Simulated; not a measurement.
Cu(NH3)(OMe) (CH₆CuNO), 10 atoms. Hardware: 2 threads of AMD EPYC 7R13 on a shared host.

The 6-31G sets use Cartesian d functions.

Q: How many basis functions does each of these runs have, and roughly what does it cost? PBE-D4/def2-SVP, charge 0 singlet, frequencies; PBE-D4/def2-TZVP, charge 0 triplet at the geometry of the charge 0 singlet, energy, from earlier orbitals; r2SCAN-D4/def2-TZVP, charge 1 doublet at the geometry of the charge 0 singlet, energy, from earlier orbitals; PBE0-D4/def2-TZVP, charge 0 triplet at the geometry of the charge 0 singlet, energy; PBE-D4/def2-SVP, charge 0 singlet, energy, from earlier orbitals; PBE0-D4/def2-TZVPD, charge -1 doublet at the geometry of the charge 0 singlet, energy, from earlier orbitals; LC-ωPBE/def2-TZVP, charge 0 singlet, energy, from earlier orbitals; PBE-D4/def2-TZVP, charge 0 singlet, energy, from earlier orbitals; PBE0-D4/def2-SVP, charge 0 singlet, energy with a search over starts; PBE-D4/def2-TZVPD, charge -1 doublet at the geometry of the charge 0 singlet, energy, from earlier orbitals; HF/6-31G, charge 0 singlet, energy; B3LYP-D4/6-31G, charge 0 singlet, energy.

A: Other jobs shared the machine, so times can vary by a factor of up to 3. A dash marks memory too small to be measured apart from the calling script's.

```csv
run,functions,fitting or Cholesky vectors,wall time,peak host memory (GiB)
"HF/6-31G, charge 0 singlet, energy",68,812,0.84 s,–
"PBE-D4/def2-SVP, charge 0 singlet, energy, from earlier orbitals",103,1205,1.6 s,–
"B3LYP-D4/6-31G, charge 0 singlet, energy",68,812,1.7 s,–
"PBE-D4/def2-TZVP, charge 0 singlet, energy, from earlier orbitals",174,1203,2.3 s,–
"PBE0-D4/def2-SVP, charge 0 singlet, energy with a search over starts",103,1078,2.7 s,–
"LC-ωPBE/def2-TZVP, charge 0 singlet, energy, from earlier orbitals",174,1203,3.6 s,–
"PBE-D4/def2-TZVPD, charge -1 doublet at the geometry of the charge 0 singlet, energy, from earlier orbitals",216,1312,6 s,–
"r2SCAN-D4/def2-TZVP, charge 1 doublet at the geometry of the charge 0 singlet, energy, from earlier orbitals",174,1203,8.5 s,–
"PBE-D4/def2-TZVP, charge 0 triplet at the geometry of the charge 0 singlet, energy, from earlier orbitals",174,1203,11 s,–
"PBE0-D4/def2-TZVPD, charge -1 doublet at the geometry of the charge 0 singlet, energy, from earlier orbitals",216,1391,12 s,0.79
"PBE0-D4/def2-TZVP, charge 0 triplet at the geometry of the charge 0 singlet, energy",174,1292,26 s,0.76
"PBE-D4/def2-SVP, charge 0 singlet, frequencies",103,1205,57 s,–
```
